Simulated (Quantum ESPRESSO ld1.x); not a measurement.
Species: the fermium ion Fm99+. Configuration: 1s1. Calculated with ld1.x of Quantum ESPRESSO 7.5: Dirac Kohn-Sham, PBEsol, spin-unpolarised, spherical densities, point nucleus.

Normalised radial functions P(r) = r R(r) (large component), r in bohr:

```
   r/bohr * 1s1/2 (the largest magnitude, 7.34, reaches the edge; | marks zero)
0.0008374 |                       *
0.0009671 |                         *
 0.001117 |                           *
  0.00129 |                              *
  0.00149 |                                *
 0.001734 |                                   *
 0.002003 |                                      *
 0.002313 |                                        *
 0.002671 |                                           *
 0.003085 |                                              *
 0.003592 |                                                *
 0.004148 |                                                  *
  0.00479 |                                                    *
 0.005532 |                                                     *
 0.006389 |                                                      *
 0.007438 |                                                      *
  0.00859 |                                                     *
  0.00992 |                                                   *
  0.01146 |                                                *
  0.01323 |                                             *
  0.01528 |                                        *
  0.01779 |                                  *
  0.02054 |                             *
  0.02373 |                       *
   0.0274 |                 *
  0.03165 |            *
  0.03684 |        *
  0.04255 |    *
  0.04914 |  *
```

1s1/2: eigenvalue -160516 eV, 0 radial nodes, <r> = 0.0119 bohr, 90 % of the charge inside 0.0222 bohr.

Timing: the run behind this needed 0.51 s of wall time on one thread (processor not recorded).
